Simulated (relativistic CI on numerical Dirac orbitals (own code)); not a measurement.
Slater and spin-orbit integrals, Rg LXXX

Calculated at this level of theory: Dirac-Coulomb-Breit CI, separate exchange-only KLI orbitals for each configuration, QED by a radiative potential, unscaled Slater integrals (own radial code, finite nucleus).

Slater integrals F^k, G^k are unscaled and averaged over j, outside the closed core [Ar] 3d10; ζ comes from projecting the Hamiltonian with its Breit term on Σ l·s of the shell.

- 4s²4p²: F^2(4p,4p) = 431260, ζ(4p) = 4.889e+06 cm⁻¹; <r>(4p) = 0.2278, <r^2>(4p) = 0.05936 (bohr units).
- 4s²4p4d: ζ(4p) = 4.8928e+06, F^2(4p,4d) = 427640, G^1(4p,4d) = 518230, G^3(4p,4d) = 332840, ζ(4d) = 526640 cm⁻¹; <r>(4p) = 0.2278, <r^2>(4p) = 0.05938, <r>(4d) = 0.2287, <r^2>(4d) = 0.06009 (bohr units).
- 4s4p³: F^2(4p,4p) = 431290, G^1(4s,4p) = 556160, ζ(4p) = 4.8861e+06 cm⁻¹; <r>(4s) = 0.2133, <r^2>(4s) = 0.05155, <r>(4p) = 0.2278, <r^2>(4p) = 0.05935 (bohr units).

Averages of the first 10 configurations, taken without configuration mixing, which lowers the lowest level and can move excited configurations by several eV; other configurations of the list can lie among them:

```tsv
Configuration	Parity	States	Average energy above the lowest level (eV)
4s²4p²	even	15	1209.0
4s²4p4d	odd	60	1911.2
4s4p³	odd	40	2026.5
4s²4d²	even	45	2619.1
4s²4p4f	even	84	2318.6
4p⁴	even	15	2863.5
4s4p²4d	even	300	2720.4
4s²4f²	even	91	3430.8
4s4p²4f	odd	420	3127.8
4s²4d4f	odd	140	3022.3
```

The run behind this took 0.65 s of wall time on one thread (processor not recorded).
